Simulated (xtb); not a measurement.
CHO₂ (SMILES [O]C=O), doublet, at a GFN2-xTB geometry.

The xtb input:
```
$ xtb mol.xyz --gfn 2 --uhf 1 --etemp 3000 --json

# file mol.xyz
4

O      1.15623491    -0.01312691     0.00983414
C     -0.02457140     0.19152173     0.00045866
O     -1.11548103    -0.30452915    -0.01059486
H     -0.17860263     1.39211811     0.00333384
```

Question: What does this run give for the total energy (a free energy at this electronic temperature), partial charges in atom order, dipole moment?

Answer: 
| Property | Value |
|---|---|
| total energy (a free energy at this electronic temperature) | -10.7000 Eh |
| partial charges in atom order | O1 -0.29, C2 0.39, O3 -0.29, H4 0.18 |
| dipole moment | 2.37 D |
